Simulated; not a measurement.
Reactions of `F[Si](F)(F)[SiH3]`.

Calculated with an electronic-structure code (gas phase, PBE0-D4/def2-TZVP geometries, no zero-point term in ΔE). CCSD(T)/CBS adds triple-zeta CCSD(T) − MP2 to the extrapolated MP2 energy (def2 sets, frozen cores). This one scheme is used for every species, atoms too. Double bonds are as drawn, so ΔE can hold a change between cis and trans. DFT in def2-TZVPP. Open shells (•) are unrestricted, without spin–orbit coupling. Spin–orbit coupling would lower the free atoms: a little for Cl. Elements past krypton have def2 core potentials. Bonds to Ge, W are less sure, by a few kJ/mol each and by 10 to 20 or more in all where they break to atoms, as the def2 sets lack core-valence functions. Scalar relativity is left out up to krypton. One conformer a species, not always the lowest.

| reaction | HF/CBS(def2) (kJ/mol) | PBE-D4 (kJ/mol) |
| --- | --- | --- |
| `F[Si](F)(F)[SiH3]` → `F[SiH3]` + `F[Si]F` | 154 | 169 |
| `F[Si](F)(F)[SiH3]` + `O[Si](F)(F)F` → `O[Si](F)(F)[SiH3]` + silicon tetrafluoride | 5 | 6 |
| `F[Si](F)(F)[SiH3]` + `CC=N` → `C/C=N\[SiH3]` + `F[SiH](F)F` | -54 | -22 |
| `F[Si](F)(F)[SiH3]` + NH₃ → `N[Si](F)(F)F` + SiH₄ | -106 | -60 |
| `F[Si](F)(F)[SiH3]` + `F/C=[C](\F)[AlH2]` → `F/[C]([AlH2])=C\[SiH3]` + silicon tetrafluoride | -258 | -204 |
| `F[Si](F)(F)[SiH3]` + `C[O][W]([NH2])(=[S])=[S]` → `N[Si](F)(F)[SiH3]` + `C[O][W]([F])(=[S])=[S]` | 45 | 31 |
| `F[Si](F)(F)[SiH3]` + `CC#[C][GeH3]` → `F[Si](F)(F)[GeH3]` + `CC#C[SiH3]` | -33 | -35 |
| `F[Si](F)(F)[SiH3]` + NH₃ → `N[Si](F)(F)[SiH3]` + H–F | 99 | 80 |
| `F[Si](F)(F)[SiH3]` + Cl• → `F[Si](F)(F)[SiH2]`• + HCl | -13 | -75 |

**Question.** Give the CCSD(T)/CBS values in the same order. (Estimate.)

**Answer.** Computed: 165, 5, -39, -83, -250, 48, -35, 83, -55 kJ/mol.

Largest T1 diagnostic: 0.022, for `C[O][W]([F])(=[S])=[S]`.

Wall times of runs on species here (2 to 11 atoms): PBE-D4/def2-TZVPP single point (23 runs), 0.2 to 3.3 s each on 2 to 8 threads; PBE0-D4/def2-TZVP vibrational analysis (21 runs), 1.2 s to 3.5 min each on 2 to 8 threads, plus one NVIDIA H100 GPU for one of the runs. They ran on various AMD EPYC, Arm Neoverse and Intel Xeon processors (where recorded). Some hosts and some GPUs were shared, so the times are rough. The program was a development build.
